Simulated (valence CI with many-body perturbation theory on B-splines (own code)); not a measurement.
Results of a calculation; reference values are marked as such.
## Es66+: what the settings do

Level of theory: valence CI with perturbative core correlation (CI+MBPT): five valence electrons over a frozen Dirac-Fock core [Ar] 3d10, radial functions for each j: 6 s, 6 p, 5 d, 3 f, 1 g, with the one-electron correlation potential Σ1, the two-electron term Σ2, the three-electron term Σ3, Breit, model QED; selected CI, second order for the rest, scaled by the run's own slope (own B-spline code, finite nucleus).

The last digits are not significant, and no measured levels were compared; by estimate large intervals hold to a few tenths of a per cent, small ones and those within an open d or f shell to about a per cent. Among the levels kept, up to 410 cm⁻¹ of a level comes from second order outside the variational space, and about a tenth of that is noise between levels of different J, which matters for small intervals.

The reference run has the lowest level (4s^2 4p1/2^2 4p3/2) J=3/2 and an ionisation energy of 4707.37 eV. Its largest variational space holds 10000 state functions.

Levels are named by their leading jj configuration (3d3/2^4 stands for four electrons in 3d with j = 3/2), which in mixed levels can hold well under half, so a name can repeat and another be missing. Letters in brackets count levels of one name in rising energy.

Changed runs:
A. selection threshold (hartree) 2e-08 → 1e-06; Breit term on → off
B. screening of Σ1 on → off; Breit term on → off; QED terms on → off
C. cutoff of virtual states (hartree) 19602 → 16800
D. factor on the speed of light 1 → 1.1 (bad on purpose)

Excitation energies of the reference run in cm⁻¹, and shifts in cm⁻¹:

| Level | Reference | A | B | C | D |
| --- | --- | --- | --- | --- | --- |
| (4s^2 4p1/2^2 4d3/2) J=3/2 | 1991850 | +3331 | +11980 | -6.3 | -29623 |
| (4s^2 4p1/2^2 4d5/2) J=5/2 | 2826170 | +16360 | +23429 | -6.6 | -168324 |
| (4s^2 4p1/2 4p3/2^2) J=3/2 | 3669340 | +40117 | +39097 | -10 | -887375 |
| (4s^2 4p1/2 4p3/2^2) J=5/2 | 3732140 | +41477 | +40493 | -10 | -885739 |
| (4s^2 4p1/2 4p3/2^2) J=1/2 | 3817550 | +39541 | +38546 | -10 | -887294 |
| (4s^2 4p1/2^2 4f5/2) J=5/2 | 4990540 | +22345 | +31425 | -7.2 | -171780 |
| (4s 4p1/2^2 4p3/2^2) J=5/2 | 5053270 | +13629 | +43932 | +0.7 | -951462 |
| (4s 4p1/2^2 4p3/2^2) J=1/2 | 5241550 | +12657 | +42406 | +0.2 | -952966 |
| (4s^2 4p1/2^2 4f7/2) J=7/2 | 5248870 | +30813 | +39117 | -7.2 | -210424 |
| (4s 4p1/2^2 4p3/2^2) J=3/2 | 5256360 | +14836 | +43526 | -0.6 | -949914 |
| (4s^2 4p1/2 4p3/2 4d3/2) J=5/2 [a] | 5646110 | +45165 | +52846 | -16 | -915215 |
| (4s^2 4p1/2 4p3/2 4d3/2) J=3/2 [a] | 5657800 | +44007 | +51970 | -16 | -916848 |
| Ionisation energy (eV) | 4707.37 | +4.49 | +5.35 | -0.00082 | -19.30 |

Cost: 5 timed runs behind this took 32 to 36 s of wall time each (median 34 s), on one thread of Arm Neoverse V1. The hosts were shared with other jobs, which can slow a run.
